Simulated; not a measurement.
Results of a calculation; reference values are marked as such.
All-electron atom: Db in [Rn] 5f14 6d3 7s2. Level of theory: Dirac Kohn-Sham, PBE, spin-unpolarised, spherical densities, finite nucleus; open shells are shared between the two j in proportion to 2j + 1; Fermi nuclear charge, rms radius 5.96 fm (estimated from 0.836 A^(1/3) + 0.57 fm) (a radial shooting solver on a logarithmic mesh with Libxc functionals).

Radial electron density D(r) = 4 pi r^2 rho(r):

```
   r/bohr * D(r) (the largest magnitude, 210, reaches the edge; | marks zero)
0.0004769 |    *
0.0005596 |      *
0.0006567 |       *
0.0007646 |        *
0.0008972 |          *
 0.001053 |             *
 0.001236 |               *
 0.001438 |                  *
 0.001688 |                     *
 0.001981 |                         *
 0.002325 |                            *
 0.002728 |                                *
 0.003176 |                                    *
 0.003727 |                                       *
 0.004373 |                                          *
 0.005132 |                                            *
 0.005975 |                                              *
 0.007011 |                                              *
 0.008228 |                                             *
 0.009656 |                                           *
  0.01133 |                                         *
  0.01319 |                                       *
  0.01548 |                                       *
  0.01817 |                                         *
  0.02132 |                                            *
  0.02482 |                                                *
  0.02912 |                                                    *
  0.03418 |                                                      *
  0.04011 |                                                    *
  0.04707 |                                                *
  0.05479 |                                             *
   0.0643 |                                            *
  0.07546 |                                                *
  0.08855 |                                                     *
   0.1031 |                                                      *
    0.121 |                                                 *
    0.142 |                                        *
   0.1666 |                                    *
   0.1955 |                                      *
   0.2276 |                                         *
   0.2671 |                                       *
   0.3134 |                              *
   0.3678 |                    *
   0.4282 |               *
   0.5025 |               *
   0.5897 |               *
    0.692 |             *
    0.812 |          *
   0.9453 |       *
    1.109 |     *
    1.302 |   *
    1.528 |  *
    1.779 | *
    2.087 |*
    2.449 |*
    2.874 *
    3.373 *
    3.927 *
    4.608 *
    5.407 *
    6.346 *
    7.387 *
    8.669 *
    10.17 *
```

D(r) has 5 maxima, at r = 0.00663, 0.0345, 0.0983, 0.235, 0.536 bohr, and minima at 0.0149, 0.0603, 0.171, 0.475 bohr, inside which lie 2.17, 10.67, 30.39, 63.74 electrons.

Timing: the run behind this needed 0.29 s of wall time on one thread (processor not recorded).
